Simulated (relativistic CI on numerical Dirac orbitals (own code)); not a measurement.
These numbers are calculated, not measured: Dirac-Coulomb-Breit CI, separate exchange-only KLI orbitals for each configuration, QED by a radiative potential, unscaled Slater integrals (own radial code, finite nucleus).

CI space (outside the closed core [Ar]): 3d10 4s2, 3d10 4s 4p, 3d10 4p2, 3d10 4s 4d, 3d10 4s 4f, 3d10 4d2, 3d10 4p 4d, 3d10 4f2, 3d10 4p 4f, 3d10 4d 4f, 3d10 4s 5s, 3d10 4s 5p, 3d10 4s 5d, 3d10 4s 5f, 3d10 4s 5g, 3d10 4s 6s, 3d10 4s 6p, 3d9 4s2 4p, 3d10 4s 6d, 3d10 4s 6f, 3d10 4s 7s, 3d9 4s2 4d, 3d9 4s2 4f, 3d9 4s2 5s, 3d9 4s2 5p, 3d9 4s2 5d. Double excitations out of closed p, d and f shells are left out; levels of such configurations are missing from the list, as are those of other unlisted configurations, and high levels can miss mixing partners. These lack a partner that the ground configuration has and come out too high: 3d9 4s2 4p, 3d9 4s2 4d, 3d9 4s2 4f, 3d9 4s2 5s, 3d9 4s2 5p.

At this charge energies of transitions that change n are usually good to better than 1 %, and those within a shell (Δn = 0) to a few per cent.

Outline of the computed level scheme of Lr LXXIV. Lowest level of each configuration: 3d10 4s2 1S_0 at 0.00 eV; 3d10 4s 4p 3P°_0 at 162.00 eV; 3d10 4p2 3P_0 at 367.45 eV; 3d10 4s 4d 3D_1 at 1026.20 eV; 3d10 4p 4d 3F°_2 at 1196.34 eV; 3d10 4s 4f 3F°_2 at 1411.13 eV; 3d10 4p 4f 3G_3 at 1589.12 eV; 3d10 4d2 3F_2 at 2064.19 eV.

Some strong electric-dipole decays among the lowest 45 levels: 3d10 4d2 3P_0 → 3d10 4p 4d 3D°_1 (2.5e+13 s⁻¹); 3d10 4p2 1S_0 → 3d10 4s 4p 1P°_1 (2.0e+13 s⁻¹); 3d10 4p 4d 3D°_1 → 3d10 4p2 3P_0 (1.7e+13 s⁻¹); 3d10 4s 4d 3D_2 → 3d10 4s 4p 3P°_1 (1.7e+13 s⁻¹); 3d10 4p 4d 3F°_3 → 3d10 4s 4d 3D_2 (1.4e+13 s⁻¹); 3d10 4s 4p 1P°_1 → 3d10 4s2 1S_0 (1.4e+13 s⁻¹); 3d10 4d2 3F_2 → 3d10 4p 4d 3F°_2 (1.3e+13 s⁻¹); 3d10 4d2 3P_1 → 3d10 4p 4d 3P°_2 (1.3e+13 s⁻¹).

LS names give the leading component of a level, which can be under half, so a name can repeat, a term be missing and a line seem to break the LS rules.

Run time: the run behind this took 3.3 s of wall time on one thread of AMD EPYC 7R43 (Zen 3). The host was shared with other jobs, which can slow a run.
